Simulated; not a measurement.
Reactions of `O[SiH](O)[GeH3]`.

Calculated with an electronic-structure code (gas phase, PBE0-D4/def2-TZVP geometries, no zero-point term in ΔE). CCSD(T)/CBS is the MP2 limit (def2-TZVPP, def2-QZVPP) plus CCSD(T) − MP2 in def2-TZVPP, frozen cores. This one scheme is used for every species. DFT in def2-TZVPP. Elements past krypton have def2 core potentials. For Ga, Ge, Te outer-core shells are correlated without core-valence functions, which leaves a few kJ/mol of doubt a bond. Scalar relativity is left out up to krypton. Each species was taken in one conformer, which may not be the lowest.

| reaction | ωB97X-V (eV) | B2PLYP (eV) |
| --- | --- | --- |
| `O[SiH](O)[GeH3]` + NH₃ → `[NH2][GeH3]` + `O[SiH2]O` | 0.05 | 0.02 |
| `O[SiH](O)[GeH3]` + `F[Si]S` → `O[SiH](S)[GeH3]` + `O[Si]F` | -0.22 | -0.18 |
| `O[SiH](O)[GeH3]` + `NC[TeH]` → `[GeH3][CH2][TeH]` + `N[SiH](O)O` | -1.38 | -1.43 |
| `O[SiH](O)[GeH3]` + `[SiH3]N[SiH](Cl)Cl` → `O[SiH](O)N[SiH](Cl)Cl` + `[SiH3][GeH3]` | -0.46 | -0.43 |
| `O[SiH](O)[GeH3]` + `O[SiH](O)S` → `O[SiH](O)S[SiH](O)O` + GeH₄ | -0.88 | -0.85 |
| `O[SiH](O)[GeH3]` + `N#C[Si](F)(Cl)Cl` → `O[SiH](O)[Si](F)(Cl)Cl` + `N#[C][GeH3]` | 0.12 | 0.18 |
| `O[SiH](O)[GeH3]` + `OC(F)(F)F` → `FC(F)(F)[O][GeH3]` + `O[SiH2]O` | -0.37 | -0.38 |
| `O[SiH](O)[GeH3]` + `[OH][GaH2]` → `[OH][GaH][GeH3]` + `O[SiH2]O` | -0.36 | -0.43 |
| `O[SiH](O)[GeH3]` + SiH₄ → `O[SiH](O)[SiH3]` + GeH₄ | 0.10 | 0.13 |
| `O[SiH](O)[GeH3]` + `F[SiH](F)[CH2][GeH3]` → `O[SiH](O)C[SiH](F)F` + `[GeH3][GeH3]` | -0.63 | -0.61 |

Q: Give the CCSD(T)/CBS values in the same order. (Best estimate.)

A: The calculation gave: 0.08, -0.20, -1.49, -0.47, -0.88, 0.18, -0.32, -0.41, 0.14, -0.59 eV.

Largest T1 diagnostic: 0.015, for `F[Si]S`.

Wall times of runs on species here (4 to 13 atoms): PBE0-D4/def2-TZVPP single point (28 runs), 0.45 to 6.5 s each on 2 to 4 threads, plus one NVIDIA H100 GPU for 4 of the runs; PBE0-D4/def2-TZVP vibrational analysis (21 runs), 7.5 s to 3.1 min each on 2 to 4 threads, plus one NVIDIA H100 GPU for one of the runs. They ran on various AMD EPYC and Arm Neoverse processors (where recorded). Some hosts and some GPUs were shared, and the program was a development build.
